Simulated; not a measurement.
Two members of one family (Series AgX(CO)), computed with an electronic-structure code in the gas phase; def2 core potentials for Ag, no spin–orbit coupling. The two geometries come from different levels. Binding counts from free atoms in the multiplicity of their measured ground term, without zero-point energy. Names give formal oxidation states. A dash marks a value that wasn't run or was left out as unsound. The structures are stationary points that may keep the symmetry of their start. Remarks come from the PBE and PBE0 runs and from stability tests at other levels; not every state was tested. A HOMO above zero means that the electron is unbound at that level and held by the basis, or that self-interaction error raises the level; the energy of removing that electron tells which.

First: Ag(CO)F (singlet, charge 0, PBE-D4/def2-TZVP geometry).

```xyz
4

Ag    0.6933    0.1581   -0.2678
C    -1.0570   -0.2251    0.4168
O    -2.0968   -0.4667    0.8176
F     2.4604    0.5337   -0.9666
```

| level | HOMO (eV) | LUMO (eV) | gap (eV) | vertical EA (eV) | binding per atom (eV) |
| --- | --- | --- | --- | --- | --- |
| PBE-D4/def2-TZVP | -7.09 | -3.51 | 3.58 | – | 4.26 |
| PBE-D4/def2-TZVPD | -7.17 | -3.55 | 3.62 | 0.39 | 4.26 |
| r2SCAN-D4/def2-TZVPD | -7.43 | -3.39 | 4.04 | 0.43 | 4.07 |
| PBE0-D4/def2-SVP | -8.23 | -2.55 | 5.68 | – | 3.95 |
| BHLYP-D4/def2-TZVP | -9.80 | -1.59 | 8.21 | – | 3.56 |

Metal–donor distances: 1 × C 1.92 Å, 1 × F 1.94 Å. Remarks: HOMO above zero (-1 doublet).

Second: Ag(CO)Br (singlet, charge 0, PBE0-D4/def2-SVP geometry).

```xyz
4

Ag    0.255   -0.410   -0.496
C    -0.452    0.788    0.962
O    -0.865    1.455    1.771
Br    1.061   -1.833   -2.238
```

What does the change do? Estimate second minus first.


```
               level  Δ HOMO (eV)  Δ LUMO (eV)  Δ gap (eV)  Δ vertical EA (eV)  Δ binding per atom (eV)
    PBE-D4/def2-TZVP         0.83        -0.04       -0.87                   –                    -0.25
   PBE-D4/def2-TZVPD         0.88        -0.03       -0.91                0.19                    -0.26
r2SCAN-D4/def2-TZVPD         0.92        -0.05       -0.97                0.20                    -0.20
    PBE0-D4/def2-SVP         1.12        -0.08       -1.19                   –                    -0.13
  BHLYP-D4/def2-TZVP         1.60        -0.05       -1.65                   –                    -0.08
```

Metal–donor distances: 1 × C 2.02 Å, 1 × Br 2.39 Å. Remarks: HOMO above zero (-1 doublet).

Time and hardware: 22 timed runs behind this (inputs of 4 atoms) took 0.75 to 40 s of wall time each (median 2.8 s), on 4 threads of Arm Neoverse V1 or Arm Neoverse V2. Of these: PBE0-D4/def2-SVP single point (2 runs), 0.75 to 1.1 s each; PBE0-D4/def2-TZVP single point (2 runs), 1.1 to 1.4 s each; PBE-D4/def2-TZVP relaxation, 4.1 s; PBE-D4/def2-TZVP single point (6 runs), 0.95 to 15 s each; PBE-D4/def2-TZVPD single point (4 runs), 1.3 to 24 s each; r2SCAN-D4/def2-TZVPD single point (4 runs), 2.5 to 40 s each. Launch command: `dft run in.yaml --threads 4 --pin off --events-out ev --progress --plain --max-ram 3916MiB`. Each time covers all that its run computed. The hosts were shared with other jobs. The program was a development build.
